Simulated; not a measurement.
Results at the PBE0-D4/def2-TZVP geometry: LUMO energy (ωB97M-V/def2-TZVPP) 1.82 eV; HOMO energy (PBE/def2-TZVPP) -5.54 eV; size of the dipole moment (ωB97M-V/def2-TZVPP) 2.67 D.

Each molecule was computed in one conformer, which needn't be the lowest.

Problem. Which molecule gave them?
A. `C[SiH2][SiH](C)F`
B. `[NH2][GeH2][SiH](N)O`
C. `N[SiH](F)[Si](N)(O)O`
D. `F[SiH2]/C=C\[SiH2]F`

Solution. B. The others give `N[SiH](F)[Si](N)(O)O`: 1.92, -5.86, 1.24; `F[SiH2]/C=C\[SiH2]F`: 0.69, -7.17, 2.51; `C[SiH2][SiH](C)F`: 1.56, -6.56, 1.13.

Wall-clock time of a run on species here: PBE0-D4/def2-TZVP vibrational analysis, 1.8 min. It ran on 4 threads of AMD EPYC 9R45. Shared host; development build.
